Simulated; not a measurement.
The numbers below are computed, except where a source is named.
Zn II, 29 electrons, occupied as [Ar] 3d10 4s1.

Level of theory: Dirac Kohn-Sham, HCTH/407, spin-unpolarised, spherical densities, finite nucleus; Fermi nuclear charge, rms radius 3.9283 fm (a radial shooting solver on a logarithmic mesh with Libxc functionals).

Energy parts (hartree):
total: -1796.89245
kinetic: 1829.93611
electron-nucleus: -4325.33493
Hartree: 771.19228
exchange-correlation: -72.68590

Orbitals (lengths in bohr, moments of r in powers of bohr; <r^-3> diverges for s and p1/2):
| orbital | occ. | eigenvalue (hartree) | <r^-3> | <r^4> | small-component weight |
|---|---|---|---|---|---|
| 1s1/2 | 2 | -350.1429 | - | 0.00002990 | 1.17e-02 |
| 2s1/2 | 2 | -42.95991 | - | 0.006318 | 2.24e-03 |
| 2p1/2 | 2 | -37.91898 | - | 0.004497 | 2.23e-03 |
| 2p3/2 | 4 | -37.04097 | 770.3 | 0.004764 | 2.19e-03 |
| 3s1/2 | 2 | -5.12780 | - | 0.4684 | 4.98e-04 |
| 3p1/2 | 2 | -3.52359 | - | 0.6117 | 4.49e-04 |
| 3p3/2 | 4 | -3.41099 | 99.51 | 0.6505 | 4.39e-04 |
| 3d3/2 | 4 | -0.75494 | 9.850 | 3.054 | 3.02e-04 |
| 3d5/2 | 6 | -0.74152 | 9.583 | 3.175 | 2.98e-04 |
| 4s1/2 | 1 | -0.50980 | - | 78.37 | 4.64e-05 |

The highest occupied level is 4s1/2 at -13.872 eV. Summed over all electrons, <r^2> = 22.40 bohr^2, which gives a Langevin (diamagnetic) susceptibility term of -17.7 x 10^-6 cm^3/mol.

Timing: the run behind this took 0.14 s on one thread of Intel Xeon Platinum 8488C. The host was shared, so the time is rough.
